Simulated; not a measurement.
P3+, 12 electrons, occupied as [He] 2s2 2p4 3s2 4f2 (not the ground configuration).

Method: Dirac Kohn-Sham, SOGGA, spin-unpolarised, spherical densities, point nucleus; open shells fill j = l - 1/2 first; computed with a radial shooting solver on a logarithmic mesh with Libxc functionals.

Energy parts (eV):
| part | energy |
|---|---|
| total | -8857.741 |
| kinetic | 8896.537 |
| electron-nucleus | -20192.713 |
| Hartree | 2949.939 |
| exchange-correlation | -511.504 |

Orbitals (lengths in bohr, moments of r in powers of bohr):
| orbital | occ. | eigenvalue (eV) | <r^4> |
|---|---|---|---|
| 1s1/2 | 2 | -2213.613 | 0.0005374 |
| 2s1/2 | 2 | -275.9004 | 0.1453 |
| 2p1/2 | 2 | -231.1994 | 0.1233 |
| 2p3/2 | 2 | -230.1236 | 0.1251 |
| 3s1/2 | 2 | -67.2963 | 7.920 |
| 4f5/2 | 2 | -13.3739 | 361.9 |
| 4f7/2 | 0 | -13.3732 | 362.0 |

The highest occupied level is 4f5/2 at -13.374 eV. Summed over all electrons, <r^2> = 36.83 bohr^2, which gives a Langevin (diamagnetic) susceptibility term of -29.2 x 10^-6 cm^3/mol. The density falls to 0.001 e/bohr^3 at r = 4.95 bohr.

Run time: the calculation behind this took 0.1 s of wall time on one thread (processor not recorded).
